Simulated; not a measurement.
Basis-set extrapolation for C$_{2}$H$_{3}$AlFN (`N=[C]1[AlH][CH]1F`) (PBE0-D4/def2-TZVP geometry, frozen core). Multiplicity 1, RHF reference.

```json
{"": "HF", "def2-TZVPP": "-473.263489", "def2-QZVPP": "-473.280798"}
{"": "MP2 correlation", "def2-TZVPP": "-0.840900", "def2-QZVPP": "-0.905386"}
{"": "CCSD(T) correlation", "def2-TZVPP": "-0.901009", "def2-QZVPP": "not run"}
```

Energies in hartree. Use E(X) = E(∞) + A·exp(−7.88·√X) for Hartree–Fock and E(X) = E(∞) + B·X^(−2.97) for correlation, with X = 3 and 4, and add CCSD(T) minus MP2 of the smaller set to the MP2 limit.

Problem. What is the CCSD(T) energy at the basis-set limit?

Solution. HF limit: -473.280798 + (-0.017309) × 0.13774 = -473.28318. MP2 limit: -0.905386 + (-0.064486) × 0.74074 = -0.95315. Higher-order term: -0.901009 − (-0.840900) = -0.06011. Total: -474.29644 hartree, 3.59 eV below CCSD(T)/def2-TZVPP.

Wall-clock times of runs on this molecule (8 atoms): PBE0-D4/def2-TZVPP single point, 3.4 s; PBE0-D4/def2-TZVP vibrational analysis, 2.7 min. They ran on 2 threads of Intel Xeon Platinum 8375C. The hosts were shared, so the times are rough. The program was a development build.
